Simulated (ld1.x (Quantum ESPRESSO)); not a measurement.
Configuration tests for zinc (Zn) (TM)

ld1.x (Quantum ESPRESSO) 7.5 input, shortened:

```
&input
   title='Zn', zed=30., rel=1, dft='PBE', iswitch=3,
   config='[Ar] 3d10 4s1.5 4p0.5'
 /
 &inputp
   pseudotype=2, tm=.true., lloc=2,
   nlcc=.true.
 /
3
3S  1  0   2.00   0.00  0.65  0.65  0.0
3P  2  1   6.00   0.00  0.70  0.70  0.0
3D  3  2  10.00   0.00  1.15  1.15  0.0
 &test
   configts(1)='3s2 3p6 3d10 4s1.5 4p0.5'
 /
```

Occupied shells without a wave of their own: 4p, 4s. They enter only through the test configuration that unscreens the potential, and ld1.x also counts them in the model core charge.

Energies are relative to the spin-unpolarised reference configuration 3s2 3p6 3d10 4s1.5 4p0.5; without spin polarisation the order of configurations can differ from experiment.

ld1.x takes every shell without a wave as core, so the model core holds the 4p, 4s electrons as well and exchange and correlation see them twice. This cancels in the reference configuration, but the file is broken for other ones, and its errors say nothing about a proper core correction.

```
 valence configuration  charge  ΔE all-electron (eV)  error AE − PS (meV)
  3s2 3p6 3d10 4s2 4p0       0                -2.486                  -81
  3s2 3p6 3d10 4s1 4p0      +1                 7.402                  +92
  3s2 3p6 3d10 4s0 4p0      +2                25.845                 +117
   3s2 3p6 3d8 4s0 4p0      +4               128.193                  +83
   3s2 3p6 3d9 4s2 4p1       0                 9.757                 -259
3s2 3p6 3d10 4s1.5 4p0    +0.5                 1.454                  +21
  3s2 3p6 3d10 4s1 4p1       0                 2.600                  +64
```

Levels in the configuration 3s2 3p6 3d9 4s2 4p1:

```
level  all-electron (eV)  pseudo (eV)
   3s           -138.233     -138.446
   3p            -92.228      -92.439
   3d            -18.197      -18.323
   4s             -8.657       -8.371
   4p             -2.595       -2.403
```

The run behind this took 2.5 s on one thread (processor not recorded).
